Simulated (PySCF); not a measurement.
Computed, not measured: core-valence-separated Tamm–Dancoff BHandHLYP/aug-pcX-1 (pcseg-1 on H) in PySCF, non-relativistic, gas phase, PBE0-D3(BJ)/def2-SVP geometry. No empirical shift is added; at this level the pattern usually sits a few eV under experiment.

Main lines of an unknown, eV (oscillator strength): C K: 285.6 (0.013), 285.8 (0.021), 285.8 (0.068), 286.1 (0.021), 286.2 (0.110). Listed: the first five lines at most of each edge with a tenth or more of its strongest line's intensity; roots within 0.03 eV on the same or equivalent atoms are summed. Only the lowest roots were sought, and the top ones are left out.

Problem. Which candidate gives them?
A. `C[C@]12C=C[C@@H]3[C@H]1[C@H]23`
B. `C1=CC=CCC=C1`
C. `C1[C@H]2[C@H]3[C@H]4[C@@H]1[C@H]4[C@@H]23`
D. `C#CC(=C)CC=C`

Solution. C. 

- `C1[C@H]2[C@@H]3[C@H]2[C@@H]2[C@H]1[C@H]32`: C K: 285.6 (0.013), 285.8 (0.021), 285.8 (0.068), 286.1 (0.021), 286.2 (0.110). First C line listed at 285.6 eV, hole on the ring CH2 carbon.
- `C#CC(=C)CC=C`: C K: 282.2 (0.058), 282.6 (0.056), 282.7 (0.065), 283.1 (0.051), 283.2 (0.056). First C line listed at 282.2 eV, hole on the terminal =CH2 carbon (1s→π*).
- `C1=CC=CCC=C1`: C K: 282.4 (0.121), 282.6 (0.103), 282.9 (0.112), 285.1 (0.021), 285.7 (0.026). First C line listed at 282.4 eV, hole on the alkene CH carbon.
- `C[C@@]12C=C[C@H]3[C@@H]1[C@H]32`: C K: 282.6 (0.055), 282.7 (0.058), 285.4 (0.009), 285.5 (0.067), 285.7 (0.031). First C line listed at 282.6 eV, hole on the alkene CH carbon (1s→π*).

One conformer each; other structures than these candidates weren't tested.

Timing: 4 timed runs behind this (inputs of 15 atoms) took 39 to 86 s of wall time each, on one thread (processor not recorded).
